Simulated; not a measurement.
Harmonic frequencies (cm⁻¹) at PBE0-D4/def2-TZVP from the program: 117, 191, 339, 428, 516, 532, 565, 647, 731, 761, 804, 934, 971, 1013, 2212, 2223, 2238, 3636.

Q: Which molecule is it?
A. `BOC[SiH3]`
B. `[SiH3]CCCl`
C. `Br[SiH]1N[SiH2]1`
D. `COC(Cl)Cl`

A: C.

Wall times of runs on species here: PBE0-D4/def2-TZVP vibrational analysis (4 runs), 82 s to 2.8 min each. They ran on 2 to 4 threads of various Arm Neoverse and Intel Xeon processors. Shared hosts; development build.
